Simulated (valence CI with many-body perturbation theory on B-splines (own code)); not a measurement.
**Forbidden lines of Lr⁷⁰⁺**

Calculated by valence CI with perturbative core correlation (CI+MBPT): five valence electrons over a frozen Dirac-Fock core [Ar] 3d10, a basis of 9 s, 9 p, 8 d, 6 f, 3 g, 1 h functions for each j, with the one-electron correlation potential Σ1, the two-electron term Σ2, the three-electron term Σ3, Breit, model QED; selected CI, second order for the rest (own B-spline code, finite nucleus).

The last digits are not significant, and no measured levels were compared; by estimate large intervals hold to a few tenths of a per cent, small ones and those within an open d or f shell to about a per cent. Among the levels kept, up to 550 cm⁻¹ of a level comes from second order outside the variational space, and about a tenth of that is noise between levels of different J, which matters for small intervals.

Lines 1 to 18 of 18 in falling wavelength, among levels below 1264.2 eV, chosen from the decays that carry over 1 % of a level's rate. Wavelengths and rates use the calculated energies. Electric multipoles are in the length gauge, E1 and E2 with the static RPA response of the core. S is in atomic units (e²a₀⁴ for E2 and M2, e²a₀⁶ for E3), for M1 in squared Bohr magnetons. Weak lines are less certain than strong ones. Lines between different terms over intervals too small for the method are left out, as are lines whose strength nearly cancels. The highest levels of a list are the least certain.

Levels are named by their leading jj configuration (3d3/2^4 stands for four electrons in 3d with j = 3/2), which in mixed levels can hold well under half, so a name can repeat and another be missing. Letters in brackets count levels of one name in rising energy.

```csv
λ vac (nm),Upper,Lower,Type,A (s⁻¹),S (a.u.)
11.02,(4s^2 4p1/2 4p3/2 4d5/2) J=9/2,(4s^2 4p1/2 4p3/2 4d3/2) J=7/2,M1,8.19e+06,4.06e+00
2.228,(4s^2 4p1/2 4p3/2 4d5/2) J=7/2 [a],(4s^2 4p1/2^2 4d5/2) J=5/2,M1,9.30e+08,3.05e+00
2.190,(4s^2 4p1/2 4p3/2 4d5/2) J=9/2,(4s^2 4p1/2^2 4d5/2) J=5/2,E2,1.56e+08,7.01e-03
2.179,(4s^2 4p1/2 4p3/2 4d3/2) J=5/2 [a],(4s^2 4p1/2^2 4d3/2) J=3/2,M1,5.03e+08,1.16e+00
2.172,(4s^2 4p1/2 4p3/2 4d3/2) J=1/2 [a],(4s^2 4p1/2^2 4d3/2) J=3/2,M1,1.02e+09,7.74e-01
2.171,(4s^2 4p1/2 4p3/2^2) J=3/2,(4s^2 4p1/2^2 4p3/2) J=3/2,M1,1.60e+09,2.43e+00
2.171,(4s^2 4p1/2 4p3/2^2) J=3/2,(4s^2 4p1/2^2 4p3/2) J=3/2,E2,8.57e+07,1.48e-03
2.166,(4s^2 4p3/2^3) J=3/2,(4s^2 4p1/2 4p3/2^2) J=1/2,M1,3.95e+08,5.95e-01
2.145,(4s^2 4p1/2 4p3/2 4d3/2) J=7/2,(4s^2 4p1/2^2 4d3/2) J=3/2,E2,1.80e+08,5.86e-03
2.141,(4s^2 4p1/2 4p3/2^2) J=5/2,(4s^2 4p1/2^2 4p3/2) J=3/2,E2,3.00e+08,7.23e-03
2.141,(4s^2 4p1/2 4p3/2^2) J=5/2,(4s^2 4p1/2^2 4p3/2) J=3/2,M1,2.69e+08,5.87e-01
2.124,(4s^2 4p3/2^3) J=3/2,(4s^2 4p1/2 4p3/2^2) J=5/2,E2,4.76e+08,7.34e-03
2.124,(4s^2 4p3/2^3) J=3/2,(4s^2 4p1/2 4p3/2^2) J=5/2,M1,4.18e+08,5.94e-01
2.100,(4s^2 4p1/2 4p3/2^2) J=1/2,(4s^2 4p1/2^2 4p3/2) J=3/2,M1,8.55e+08,5.87e-01
2.100,(4s^2 4p1/2 4p3/2^2) J=1/2,(4s^2 4p1/2^2 4p3/2) J=3/2,E2,2.40e+08,1.75e-03
2.095,(4s^2 4p3/2^3) J=3/2,(4s^2 4p1/2 4p3/2^2) J=3/2,M1,1.68e+09,2.30e+00
1.210,(4s 4p1/2^2 4p3/2 4d3/2) J=7/2,(4s^2 4p1/2^2 4p3/2) J=3/2,E2,2.81e+09,5.21e-03
0.9827,(4s^2 4p1/2 4p3/2 4f5/2) J=1/2,(4s^2 4p1/2^2 4p3/2) J=3/2,E2,1.06e+10,1.74e-03
```

Timing: the calculation behind this took 3.9 min (wall time) on one thread of Arm Neoverse V1. The host was shared with other jobs, which can slow a run.
